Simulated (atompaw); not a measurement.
**Scattering properties, PAW (atompaw) potential for Si (Z = 14)**

Si, PAW, made with atompaw 4.2.0.5 (PBE, scalar-relativistic). Core [Ne], reference 3s2 3p1 (charge +1). Waves: 3s (bound): rc 2.40 bohr; 3s channel at 0.8 Ry: rc 2.40 bohr; 3p (bound): rc 2.40 bohr; 3p channel at 4.5 Ry: rc 2.40 bohr. Local part: ultrasoft scheme with l = 2 at 0.5 Ry, radius 2.25 bohr. Core correction: smooth core density matched at 2.30 bohr. Augmentation charge: sinc compensation charge, radius 1.90 bohr; PAW radius 2.40 bohr; waves and projectors: custom rrkj vanderbiltortho.

The phase is arctan(r·u′/u) with u = r·R(r), unwrapped; energies in Ry, scanned from -3 to 5 Ry. A pole is an energy at which the radial function vanishes at the test radius. The pseudo phase is shifted by a multiple of π to meet the all-electron one at the reference energy, and phase errors are pseudo minus all-electron; the curves can meet again beyond the range given. Levels narrower than the energy grid can be missing from the lists of poles.

**Question.** For each channel, where are the poles, and over which energies does the pseudopotential scatter like the atom?

**Answer.**

```
channel  radius (bohr)  reference energy (Ry)  poles, all-electron  poles, pseudo  unbroken range about the reference energy with phases within 0.05 rad  phase error 1 Ry above the reference energy (rad)
      s           2.40                  -1.40                -0.15    -0.15, 4.86                                                              below 2.6                                             -0.000
      p           2.40                  -0.86                 0.75           0.74                                                        the whole range                                             -0.002
```

Phases in the s channel:

| E (Ry) | all-electron | pseudo |
| --- | --- | --- |
| -3.00 | 1.162 | 1.161 |
| -2.52 | 1.020 | 1.018 |
| -2.04 | 0.630 | 0.629 |
| -1.56 | -0.538 | -0.538 |
| -1.08 | -1.248 | -1.249 |
| -0.60 | -1.470 | -1.470 |
| -0.12 | -1.576 | -1.576 |
| 0.36 | -1.647 | -1.647 |
| 0.84 | -1.706 | -1.706 |
| 1.32 | -1.768 | -1.768 |
| 1.80 | -1.845 | -1.847 |
| 2.28 | -1.960 | -1.973 |
| 2.76 | -2.175 | -2.248 |
| 3.24 | -2.694 | -3.109 |
| 3.72 | -3.626 | -4.141 |
| 4.20 | -4.163 | -4.491 |
| 4.68 | -4.382 | -4.660 |

The atompaw run behind this took 0.42 s of wall time on one thread (processor not recorded).
